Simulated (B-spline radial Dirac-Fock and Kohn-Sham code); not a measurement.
**How the binding energies of Hs⁷⁶⁺ add up**

System: the Hs⁷⁶⁺ ion, configuration 1s2 2s2 2p6 3s2 3p6 3d10 4s2 4p2 (predicted ground configuration); nuclear rms radius 5.9666 fm (A = 269).

Calculated with a radial finite-basis atomic code, using Dirac-Fock energy differences between relaxed states, corrected for Breit and QED terms. Electron correlation is not included. Energies are counted from the vacuum level.

All terms are in eV, carry their sign (relaxation lowers the binding energy) and add up to the binding energy; ⟨r⟩ is the mean radius of the orbital in the initial state.

```tsv
subshell	−ε (Koopmans)	relaxation	Breit	self-energy	vacuum polarisation	binding energy	⟨r⟩ (bohr)
K	179928.6	-72.18	-856.51	-684.73	223.56	178538.8	0.011
L1	40398.8	-25.77	-118.93	-127.76	41.67	40168.0	0.043
L2	39378.4	-32.46	-196.62	-24.65	9.07	39133.8	0.034
L3	30501.9	-23.18	-89.20	-11.92	-1.06	30376.5	0.046
M1	14465.5	-5.02	-28.13	-30.86	10.37	14411.9	0.112
M2	14003.6	-6.32	-45.32	-6.96	2.55	13947.6	0.104
M3	11772.2	-4.09	-20.08	-3.80	-0.34	11743.9	0.125
M4	11101.5	-5.92	-19.24	1.34	-0.38	11077.3	0.106
M5	10698.0	-5.09	-13.25	0.41	-0.34	10679.8	0.112
N1	7064.4	-0.58	-9.90	-10.65	3.59	7046.8	0.224
N2,3	6345.4	-0.51	-9.60	-1.73	0.22	6333.8	0.247
```

For the deepest level, K (1s), the Breit terms make up -0.480 % of the binding energy, QED -0.258 % and orbital relaxation -0.040 %.

Spin-orbit splittings: 2p 8757.2 eV, 3p 2203.7 eV, 3d 397.5 eV.

Going to the tabulated ground configuration of the next ion removes an electron from N2,3 (4p), computed at 6333.8 eV. NIST lists 6840 ± 110 eV as the ionisation energy of this species (theoretical), +506.22 eV from the computed value. Where a p, d or f shell is open in either ion the computed value averages over both j values and all terms, while the table refers to the lowest levels; that difference holds spin-orbit splitting (largest in heavy or highly charged ions), term energies where several electrons share open shells, and correlation, and it can reach 10 % or more.
